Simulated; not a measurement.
Reaction (formal hydrolysis of the Si–Al bond): `[CH3][AlH][SiH](F)[SiH3]` + H₂O → `O[SiH](F)[SiH3]` + `[CH3][AlH2]`

Calculated with an electronic-structure code (gas phase, PBE0-D4/def2-TZVP geometries, no zero-point term in ΔE). CCSD(T)/CBS is the MP2 limit (def2-TZVPP, def2-QZVPP) plus CCSD(T) − MP2 in def2-TZVPP, frozen cores. This one scheme is used for every species. DFT in def2-TZVPP. B3LYP here is the variant with VWN-RPA as its local correlation; programs differ in this. HSE06 is defined as in plane-wave codes. Each species was taken in one conformer, which may not be the lowest.

```tsv
level	ΔE (kJ/mol)	difference from CCSD(T)/CBS
LDA (SPW92)	-93.0	10.6
PBE-D4	-82.7	20.9
PBE0-D4	-89.6	14.0
B3LYP-D4	-105.9	-2.3
ωB97X-V	-108.6	-5.0
ωB97M-V	-113.4	-9.8
BLYP	-105.2	-1.6
PBE0	-92.4	11.2
B3LYP	-110.1	-6.5
r2SCAN0	-106.9	-3.3
HSE06	-92.0	11.6
RPA@PBE/def2-TZVPP	-106.4	-2.8
MP2/def2-SVP	-113.8	-10.2
MP2/def2-TZVPP	-114.1	-10.5
CCSD/def2-TZVPP	-109.9	-6.3
SCS-MP2/def2-QZVPP	-116.5	-12.9
CCSD(T)/CBS	-103.6	0
```

Largest T1 diagnostic among the species: 0.013.

From BLYP to BHLYP (50 % exact exchange), in def2-TZVPP and without D4, ΔE moves by −15.3 kJ/mol. The D4 term adds +4.2 kJ/mol with B3LYP and +2.8 kJ/mol with PBE0; it sums over pairs of atoms, weighted by their polarisabilities, and B3LYP, whose exchange is more repulsive, gets the larger term.

CCSD(T)/CBS has its own doubt, a few kJ/mol and more with outer-core shells, so smaller differences from it don't rank the levels.

Wall times of runs on species here (3 to 13 atoms): PBE-D4/def2-TZVPP single point (4 runs), 0.25 to 3.7 s each on 2 to 4 threads; wB97X-V/def2-TZVPP single point (4 runs), 0.5 to 12 s each on 2 to 4 threads; PBE0-D4/def2-TZVP relaxation (4 runs), 0.8 s to 7.6 min each on 2 to 4 threads; CCSD(T)/def2-QZVPP single point (2 runs), 1.4 s to 6.2 min each on 2 threads. The processor was Arm Neoverse V2 (where recorded). Some hosts were shared, and the program was a development build.
